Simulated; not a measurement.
Rf II, 103 electrons, occupied as [Rn] 5f14 6d1 7s1.75 6f0.25 (fractional occupations, a model configuration). Calculated with a radial shooting solver on a logarithmic mesh with Libxc functionals: scalar-relativistic Kohn-Sham, BLYP, spin-polarised, spherical densities, finite nucleus; open shells are filled with parallel spins first (spin-orbit coupling, left out, can overturn this in heavy ions); Fermi nuclear charge, rms radius 5.95 fm (estimated from 0.836 A^(1/3) + 0.57 fm).

X-ray form factor f0, the Fourier transform of the density (f0(0) = 103):

| sin(theta)/lambda (1/angstrom) | f0 (electrons) |
|---|---|
| 0.05 | 101.545 |
| 0.1 | 98.326 |
| 0.15 | 94.003 |
| 0.2 | 89.247 |
| 0.25 | 84.410 |
| 0.3 | 79.665 |
| 0.4 | 70.863 |
| 0.5 | 63.342 |
| 0.6 | 57.121 |
| 0.8 | 47.680 |
| 1 | 40.893 |
| 1.25 | 34.587 |
| 1.5 | 29.592 |
| 2 | 21.762 |

Time and hardware: the run behind this took 0.53 s on one thread (processor not recorded).
